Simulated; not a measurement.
`[SiH3][CH](S)[GaH2]` → `S[CH2][GaH2]` + `[SiH2]`  (silylene formation by 1,1-elimination)

Isolated molecules relaxed with PBE0-D4/def2-TZVP; ΔE leaves out vibrations. CCSD(T)/CBS adds triple-zeta CCSD(T) − MP2 to the extrapolated MP2 energy (def2 sets, frozen cores). This one scheme is used for every species. DFT in def2-TZVPP. For Ga outer-core shells are correlated without core-valence functions, which leaves a few kJ/mol of doubt a bond. Scalar relativity is left out up to krypton. Each species was taken in one conformer, which may not be the lowest. Close contacts that the SMILES don't draw, and that count in the energies: Ga···S 2.58 Å in `[SiH3][CH](S)[GaH2]`; Ga···S 2.62 Å in `S[CH2][GaH2]`.

(1) Is it downhill or uphill in electronic energy at CCSD(T)/CBS, and by how much? (An estimate is asked.)

(2) What do these levels give: BHLYP-D4, BLYP, LC-ωPBE, HF/CBS(def2), MP2/CBS(def2), CCSD/CBS(def2)? (An estimate is asked.)

Largest T1 diagnostic among the species: 0.014.

Answers

(1) The program gave: Uphill: ΔE = +58.9 kcal/mol.

(2) The calculation gave: BHLYP-D4 59.6, BLYP 49.2, LC-ωPBE 61.6, HF/CBS(def2) 51.9, MP2/CBS(def2) 64.4, CCSD/CBS(def2) 57.4 kcal/mol.

At CCSD(T), def2-SVP lies −4.4 kcal/mol from the extrapolated value and def2-TZVPP −2.0 kcal/mol. In def2-TZVPP, CCSD(T) changes the Hartree–Fock value by +5.2 kcal/mol (the triples alone add +1.5 kcal/mol) and MP2 changes it by +10.7 kcal/mol.

Wall times of runs on species here (3 to 11 atoms): LC-wPBE/def2-TZVPP single point (2 runs), 2 to 2.7 s each; BHLYP-D4/def2-TZVPP single point (3 runs), 0.3 to 3.3 s each; PBE0-D4/def2-TZVP relaxation (3 runs), 1.3 to 24 s each; PBE0-D4/def2-TZVP vibrational analysis (3 runs), 0.9 s to 1.7 min each. They ran on 2 to 4 threads of Arm Neoverse V2 or Intel Xeon 6975P-C (where recorded). Some hosts were shared, so the times are rough. The program was a development build.
